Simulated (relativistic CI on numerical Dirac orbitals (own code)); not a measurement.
# Radial parameters of U⁷⁸⁺

These numbers are calculated, not measured: Dirac-Coulomb-Breit CI, separate exchange-only KLI orbitals for each configuration, model QED, unscaled Slater integrals (own radial code, finite nucleus).

Slater integrals F^k, G^k are unscaled and averaged over j, outside the closed core [Ne]; ζ comes from projecting the Hamiltonian with its Breit term on Σ l·s of the shell.

- 3s²3p²: F^2(3p,3p) = 697520, ζ(3p) = 5.6419e+06 cm⁻¹; <r>(3p) = 0.1376, <r^2>(3p) = 0.02207 (bohr units).
- 3s²3p3d: ζ(3p) = 5.6402e+06, F^2(3p,3d) = 709300, G^1(3p,3d) = 734610, G^3(3p,3d) = 495460, ζ(3d) = 716320 cm⁻¹; <r>(3p) = 0.1376, <r^2>(3p) = 0.02209, <r>(3d) = 0.1236, <r^2>(3d) = 0.01762 (bohr units).
- 3s3p³: F^2(3p,3p) = 697390, G^1(3s,3p) = 900030, ζ(3p) = 5.6424e+06 cm⁻¹; <r>(3s) = 0.1373, <r^2>(3s) = 0.02168, <r>(3p) = 0.1376, <r^2>(3p) = 0.02208 (bohr units).

Averages of the first 10 configurations, taken without configuration mixing, which lowers the lowest level and can move excited configurations by several eV; other configurations of the list can lie among them:

| Configuration | Parity | States | Average energy above the lowest level (eV) |
| --- | --- | --- | --- |
| 3s²3p² | even | 15 | 1394.9 |
| 3s²3p3d | odd | 60 | 2180.3 |
| 3s3p³ | odd | 40 | 2347.5 |
| 3s²3d² | even | 45 | 2977.5 |
| 3p⁴ | even | 15 | 3331.5 |
| 3s3p²3d | even | 300 | 3119.3 |
| 3p²3d² | even | 675 | 4859.7 |
| 3s3p3d² | odd | 540 | 3902.9 |
| 3p³3d | odd | 200 | 4089.7 |
| 3s²3d4s | even | 20 | 6670.5 |

The run behind this needed 0.46 s (wall time) on one thread (processor not recorded).
